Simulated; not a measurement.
Reactions of `P[Se][SiH2][SeH]`.

Gas-phase electronic energies from the program, PBE0-D4/def2-TZVP geometries. CCSD(T)/CBS adds triple-zeta CCSD(T) − MP2 to the extrapolated MP2 energy (def2 sets, frozen cores). This one scheme is used for every species. For Ga, Se outer-core shells are correlated without core-valence functions, which leaves a few kJ/mol of doubt a bond. Scalar relativity is left out up to krypton. Each species was taken in one conformer, which may not be the lowest.

Problem. Order these by ΔE at CCSD(T)/CBS, lowest first. (Estimate.)
A. `P[Se][SiH2][SeH]` + `[PH2][GaH2]` → `P[PH][GaH2]` + `[SeH][SiH2][SeH]`
B. `P[Se][SiH2][SeH]` + HCl → `Cl[SiH2][SeH]` + `P[SeH]`
C. `P[Se][SiH2][SeH]` + PH₃ → `P[SiH2][SeH]` + `P[SeH]`
D. `P[Se][SiH2][SeH]` + `CCCl` → `ClC[SiH2][SeH]` + `C[Se]P`
E. `P[Se][SiH2][SeH]` + `[NH2][ZnH]` → `P[NH][ZnH]` + `[SeH][SiH2][SeH]`

Solution. B (-5.3 kcal/mol), A (+3.1 kcal/mol), E (+8.0 kcal/mol), C (+11.1 kcal/mol), D (+19.8 kcal/mol).

Largest T1 diagnostic: 0.016, for `[NH2][ZnH]`.

Wall times of runs on species here: PBE0-D4/def2-TZVP vibrational analysis (13 runs), 1.5 s to 7.7 min each. They ran on 2 to 4 threads of various Arm Neoverse and Intel Xeon processors (where recorded). Some shared hosts; development build.
